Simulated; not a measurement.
Program: an electronic-structure code.

The input (input.yaml):

```yaml
crystal:
  periodic: [false, false, false]
  atoms:
    - { symbol: F, position_ang: [-0.567017, -0.454137, -1.625317] }
    - { symbol: C, position_ang: [0.219141, -0.118314, -0.555118] }
    - { symbol: C, position_ang: [-0.276449, 1.224068, -0.035599] }
    - { symbol: F, position_ang: [-0.247967, 2.148663, -0.990087] }
    - { symbol: F, position_ang: [0.507182, 1.637704, 0.965733] }
    - { symbol: F, position_ang: [-1.523621, 1.145836, 0.424844] }
    - { symbol: H, position_ang: [1.248667, 0.047963, -0.917729] }
    - { symbol: C, position_ang: [0.169994, -1.20248, 0.489798] }
    - { symbol: H, position_ang: [0.53066, -2.145356, 0.058183] }
    - { symbol: H, position_ang: [0.802984, -0.940373, 1.348936] }
    - { symbol: H, position_ang: [-0.863572, -1.343475, 0.836258] }
basis:
  gaussian: { orbitals: def2-SVP }
hamiltonian:
  xc: pbe0
  dispersion: d4
neb:
  order_check: false
  images: 5
  f_tol: 0.05
  max_iterations: 8
  spring: { min: 2.0, max: 10.0 }
  final_atoms:
    - { symbol: F, position_ang: [-2.06229808, -1.07436168, -0.87756367] }
    - { symbol: C, position_ang: [0.98044302, 0.02560173, 0.03519243] }
    - { symbol: C, position_ang: [-0.00650042, 1.13550399, 0.17605287] }
    - { symbol: F, position_ang: [-0.70620506, 1.30749251, -0.98321661] }
    - { symbol: F, position_ang: [0.59169832, 2.29849537, 0.42076259] }
    - { symbol: F, position_ang: [-0.90723133, 0.92103722, 1.12774776] }
    - { symbol: H, position_ang: [1.90245327, 0.29902183, -0.48665641] }
    - { symbol: C, position_ang: [0.73282116, -1.20709995, 0.46835468] }
    - { symbol: H, position_ang: [1.46401645, -2.00615144, 0.32626831] }
    - { symbol: H, position_ang: [-0.2103764, -1.45735033, 0.96032454] }
    - { symbol: H, position_ang: [-1.77881893, -0.24209026, -1.16736448] }
  initial_path:
    images:
      - { positions_ang: [[-0.567017, -0.454137, -1.625317], [0.219141, -0.118314, -0.555118], [-0.276449, 1.224068, -0.035599], [-0.247967, 2.148663, -0.990087], [0.507182, 1.637704, 0.965733], [-1.523621, 1.145836, 0.424844], [1.248667, 0.047963, -0.917729], [0.169994, -1.20248, 0.489798], [0.53066, -2.145356, 0.058183], [0.802984, -0.940373, 1.348936], [-0.863572, -1.343475, 0.836258]] }
      - { positions_ang: [[-0.68539063, -0.52199867, -1.50840961], [0.24146066, -0.11541403, -0.51217017], [-0.23418492, 1.23767228, -0.0097978], [-0.30444736, 2.13140035, -0.98344153], [0.61762914, 1.6999135, 0.89478185], [-1.42520312, 1.17408664, 0.55799275], [1.19674843, 0.01917079, -0.99618439], [0.19344539, -1.21576825, 0.50476001], [0.72184854, -2.05900161, 0.2135845], [0.50873665, -0.9560361, 1.41019386], [-0.83064078, -1.3939259, 0.42859253]] }
      - { positions_ang: [[-0.80376425, -0.58986034, -1.39150221], [0.26378031, -0.11251406, -0.46922235], [-0.19192085, 1.25127657, 0.0160034], [-0.36092771, 2.1141377, -0.97679607], [0.72807629, 1.762123, 0.82383071], [-1.32678524, 1.20233727, 0.69114151], [1.14482987, -0.00962141, -1.07463979], [0.21689677, -1.2290565, 0.51972202], [0.91303709, -1.97264722, 0.368986], [0.21448929, -0.97169921, 1.47145171], [-0.79770957, -1.44437681, 0.02092706]] }
      - { positions_ang: [[-0.92213788, -0.65772202, -1.27459482], [0.28609997, -0.10961409, -0.42627452], [-0.14965677, 1.26488085, 0.0418046], [-0.41740807, 2.09687505, -0.9701506], [0.83852343, 1.8243325, 0.75287956], [-1.22836737, 1.23058791, 0.82429026], [1.0929113, -0.03841362, -1.15309518], [0.24034816, -1.24234475, 0.53468403], [1.10422563, -1.88629283, 0.5243875], [-0.07975806, -0.98736231, 1.53270957], [-0.76477835, -1.49482771, -0.3867384]] }
      - { positions_ang: [[-1.30219128, -0.7966019, -1.1422511], [0.51754765, -0.06454215, -0.27245221], [-0.10193799, 1.22175523, 0.08655402], [-0.51367373, 1.83374754, -0.97450594], [0.75624839, 1.98238679, 0.6421739], [-1.12132202, 1.12740435, 0.92544276], [1.36275862, 0.07406486, -0.93094892], [0.40450583, -1.23059648, 0.51257425], [1.22415591, -1.9262457, 0.45834777], [-0.12329751, -1.14402498, 1.34191456], [-1.10279188, -1.07724856, -0.64694709]] }
      - { positions_ang: [[-1.68224468, -0.93548179, -1.00990739], [0.74899534, -0.01947021, -0.11862989], [-0.0542192, 1.17862961, 0.13130344], [-0.6099394, 1.57062002, -0.97886128], [0.67397335, 2.14044108, 0.53146825], [-1.01427667, 1.02422078, 1.02659526], [1.63260595, 0.18654335, -0.70880267], [0.56866349, -1.21884821, 0.49046447], [1.34408618, -1.96619857, 0.39230804], [-0.16683695, -1.30068765, 1.15111955], [-1.4408054, -0.65966941, -0.90715578]] }
      - { positions_ang: [[-2.06229808, -1.07436168, -0.87756367], [0.98044302, 0.02560173, 0.03519243], [-0.00650042, 1.13550399, 0.17605287], [-0.70620506, 1.30749251, -0.98321661], [0.59169832, 2.29849537, 0.42076259], [-0.90723133, 0.92103722, 1.12774776], [1.90245327, 0.29902183, -0.48665641], [0.73282116, -1.20709995, 0.46835468], [1.46401645, -2.00615144, 0.32626831], [-0.2103764, -1.45735033, 0.96032454], [-1.77881893, -0.24209026, -1.16736448]] }
  n_images: 5
```

Run as:

```bash
$ dft run input.yaml --threads 2 --pin off --max-ram 3072MiB --backend cpu --events-out ev --progress --plain --runs-dir out
```

Q: What does the program answer?

A: The input was rejected before any iteration.

```
Error: YAML parse error: error: line 47 column 3: unknown field `n_images`, expected one of images, spring, climbing, order_check, relax_end_points, f_tol, exx_force_gate, max_iterations, max_displacement, density_extrapolation, optimiser, initial_path, freeze_fraction, magnetization_jump, magnetization_bend, levels_near_fermi, parallel_images, constraints, final_atoms
  --> <input>:47:3
   |
45 |       - { positions_ang: [[-1.68224468, -0.93548179, -1.00990739], …
46 |       - { positions_ang: [[-2.06229808, -1.07436168, -0.87756367], …
47 |   n_images: 5
   |   ^ unknown field `n_images`, expected one of images, spring, climbing, order_check, relax_end_points, f_tol, exx_force_gate, max_iterations, max_displacement, density_extrapolation, optimiser, initial_path, freeze_fraction, magnetization_jump, magnetization_bend, levels_near_fermi, parallel_images, constraints, final_atoms
```

Timing: the PBE0-D4/def2-SVP path search behind this (11 atoms in its input) lasted 0.02 s of wall time on 2 threads of Arm Neoverse V2. The host was shared, and the program was a development build.
